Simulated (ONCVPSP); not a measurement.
## Building the ONCV potential for Po (Z = 84) (PBE, scalar-relativistic).

The input file (ONCVPSP 4.0.1):

```
# ATOM AND REFERENCE CONFIGURATION
# atsym  z   nc   nv     iexc    psfile
  Po 84.00   13    2        4      upf
#
#   n    l    f
    1    0    2.00
    2    0    2.00
    2    1    6.00
    3    0    2.00
    3    1    6.00
    3    2   10.00
    4    0    2.00
    4    1    6.00
    4    2   10.00
    4    3   14.00
    5    0    2.00
    5    1    6.00
    5    2   10.00
    6    0    1.75
    6    1    4.25
#
# PSEUDOPOTENTIAL AND OPTIMIZATION
# lmax
    2
#
#   l,   rc,      ep,       ncon, nbas, qcut
    0    1.50    0.00    4    7    4.00
    1    2.40    0.00    4    8    3.40
    2    2.05    0.08    4    9    4.10
#
# LOCAL POTENTIAL
# lloc, lpopt,  rc(5),   dvloc0
    0    5    1.50    0.00
#
# VANDERBILT-KLEINMAN-BYLANDER PROJECTORs
# l, nproj, debl
    0    0    1.40
    1    2    2.70
    2    2    3.70
#
# MODEL CORE CHARGE
# icmod, fcfact, rcfact
    3    5.00    1.05
#
# LOG DERIVATIVE ANALYSIS
# epsh1, epsh2, depsh
   -2.00    5.00    0.02
#
# OUTPUT GRID
# rlmax, drl
    6.00    0.01
#
# TEST CONFIGURATIONS
# ncnf
    4
# nvcnf
#   n    l    f
    2
    6    0    2.00
    6    1    4.00
#
    2
    6    0    2.00
    6    1    3.00
#
    2
    6    0    2.00
    6    1    2.00
#
    2
    6    0    0.00
    6    1    6.00
#
```

Command:

```bash
oncvpsp.x < Po.dat > Po.out
```

Output (shortened: citation, most of the input echo, consistency checks and plot data are left out):

```
ONCVPSP  (Optimized Norm-Conservinng Vanderbilt PSeudopotential)
scalar-relativistic version 4.0.1

#   n    l    f        energy (Ha)
    1    0    2.00    -3.4283816E+03
    2    0    2.00    -6.1876331E+02
    2    1    6.00    -5.2763252E+02
    3    0    2.00    -1.5018657E+02
    3    1    6.00    -1.2425192E+02
    3    2   10.00    -9.8656291E+01
    4    0    2.00    -3.4942320E+01
    4    1    6.00    -2.6449729E+01
    4    2   10.00    -1.6881506E+01
    4    3   14.00    -6.3785814E+00
    5    0    2.00    -6.3335441E+00
    5    1    6.00    -3.9181836E+00
    5    2   10.00    -1.2358673E+00
    6    0    1.75    -6.3070341E-01
    6    1    4.25    -2.1265270E-01

Reference configufation results
  iterations    23
  all-electron total energy (Ha)   -2.21926107D+04

Begin loop to  construct optimized pseudo wave functions
and semi-local pseudopoentials for all angular momenta

Calculating optimized projector #   1

 for l=   0

    Fraction of norm inside rc  0.198382
    Optimizing pswf for qcut=   4.00 a_B^-1,  ecut=   8.00 Ha

optimize: ERROR ps0norm > uunorm, code will stop
```

The run stopped because the continuity conditions at rc already need more norm inside rc than the all-electron wave has, so norm conservation cannot be met.

The run took about 0.32 s on one core of a shared server CPU.
